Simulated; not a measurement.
`[SiH3][SiH2][TeH]` + `C#CN` → `NC#C[SiH2][SiH3]` + H₂Te  (formal exchange of groups at the Si–Te bond)

Calculated with an electronic-structure code (gas phase, PBE0-D4/def2-TZVP geometries, no zero-point term in ΔE). CCSD(T)/CBS adds triple-zeta CCSD(T) − MP2 to the extrapolated MP2 energy (def2 sets, frozen cores). This one scheme is used for every species. DFT in def2-TZVPP. B3LYP here is the variant with VWN-RPA as its local correlation; programs differ in this. HSE06 is defined as in plane-wave codes. def2 core potentials past Kr. For Te outer-core shells are correlated without core-valence functions, which leaves a few kJ/mol of doubt a bond. Each species was taken in one conformer, which may not be the lowest.

```csv
level,ΔE (kJ/mol),difference from CCSD(T)/CBS
r2SCAN-D4,12.0,-9.2
B97M-V,2.5,-18.7
HSE06-D4,19.1,-2.1
BHLYP-D4,16.6,-4.6
B3LYP,9.6,-11.6
LC-ωPBE,16.4,-4.8
MP2/def2-TZVPP,17.2,-4.0
CCSD(T)/def2-TZVPP,12.7,-8.5
SCS-MP2/def2-QZVPP,17.8,-3.4
HF/CBS(def2),10.6,-10.6
CCSD(T)/CBS,21.2,0
```

Largest T1 diagnostic among the species: 0.013.

The D4 term adds +3.8 kJ/mol with B3LYP and +1.7 kJ/mol with PBE0; it sums over pairs of atoms, weighted by their polarisabilities, and B3LYP, whose exchange is more repulsive, gets the larger term. From r2SCAN to r2SCAN0 (25 % exact exchange), in def2-TZVPP and without D4, ΔE moves by +3.6 kJ/mol.

CCSD(T)/CBS has its own doubt, a few kJ/mol and more with outer-core shells, so smaller differences from it don't rank the levels.

Wall times of runs on species here (3 to 12 atoms): HSE06-D4/def2-TZVPP single point (2 runs), 0.35 to 0.6 s each on 2 threads; PBE0-D4/def2-TZVP vibrational analysis (4 runs), 1.5 s to 3.1 min each on 2 to 4 threads. The processor was Arm Neoverse V1 (where recorded). Some hosts were shared with other jobs. The program was a development build.
